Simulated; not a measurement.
The protactinium ion Pa7+, configuration [Hg] 6p(1/2: 1, 3/2: 3) (the NIST ground configuration).

Method: Dirac Kohn-Sham, PBE, spin-unpolarised, spherical densities, finite nucleus; Fermi nuclear charge, rms radius 5.6995 fm; computed with a radial shooting solver on a logarithmic mesh with Libxc functionals.

Energy parts (hartree):
| part | energy |
|---|---|
| total | -27275.9936 |
| kinetic | 33169.8481 |
| electron-nucleus | -69906.5348 |
| Hartree | 9926.4849 |
| exchange-correlation | -465.7919 |

Orbitals (lengths in bohr, moments of r in powers of bohr; <r^-3> diverges for s and p1/2; r(max) is where P^2 peaks):
| orbital | occ. | eigenvalue (hartree) | r(max) | <r^-3> | <r> |
|---|---|---|---|---|---|
| 1s1/2 | 2 | -4142.273 | 0.008290 | - | 0.01388 |
| 2s1/2 | 2 | -773.1018 | 0.04938 | - | 0.05750 |
| 2p1/2 | 2 | -746.0392 | 0.03532 | - | 0.04661 |
| 2p3/2 | 4 | -612.8265 | 0.04413 | 33950 | 0.05670 |
| 3s1/2 | 2 | -196.8376 | 0.1393 | - | 0.1496 |
| 3p1/2 | 2 | -184.3769 | 0.1290 | - | 0.1406 |
| 3p3/2 | 4 | -153.7754 | 0.1465 | 8382 | 0.1588 |
| 3d3/2 | 4 | -133.6948 | 0.1128 | 1489 | 0.1370 |
| 3d5/2 | 6 | -127.4485 | 0.1174 | 1154 | 0.1424 |
| 4s1/2 | 2 | -52.17798 | 0.3103 | - | 0.3258 |
| 4p1/2 | 2 | -46.55195 | 0.3062 | - | 0.3242 |
| 4p3/2 | 4 | -38.61601 | 0.3403 | 2197 | 0.3604 |
| 4d3/2 | 4 | -29.56026 | 0.3283 | 365.1 | 0.3577 |
| 4d5/2 | 6 | -28.09542 | 0.3382 | 275.3 | 0.3687 |
| 4f5/2 | 6 | -16.20975 | 0.2886 | 67.35 | 0.3593 |
| 4f7/2 | 8 | -15.83181 | 0.2929 | 63.12 | 0.3648 |
| 5s1/2 | 2 | -13.95512 | 0.6471 | - | 0.6814 |
| 5p1/2 | 2 | -11.78184 | 0.6664 | - | 0.7091 |
| 5p3/2 | 4 | -9.91804 | 0.7374 | 515.4 | 0.7861 |
| 5d3/2 | 4 | -6.70304 | 0.7984 | 71.26 | 0.8779 |
| 5d5/2 | 6 | -6.42150 | 0.8214 | 53.24 | 0.9040 |
| 6s1/2 | 2 | -4.53396 | 1.345 | - | 1.420 |
| 6p1/2 | 1 | -3.83243 | 1.444 | - | 1.536 |
| 6p3/2 | 3 | -3.42557 | 1.592 | 113.8 | 1.686 |

The highest occupied level is 6p3/2 at -93.214 eV. The electron density at the nucleus is 5.723e+06 e/bohr^3. Summed over all electrons, <r^2> = 35.77 bohr^2, which gives a Langevin (diamagnetic) susceptibility term of -28.3 x 10^-6 cm^3/mol. The density falls to 0.001 e/bohr^3 at r = 3.11 bohr.

Cost: the run behind this took 0.18 s of wall time on one thread (processor not recorded).
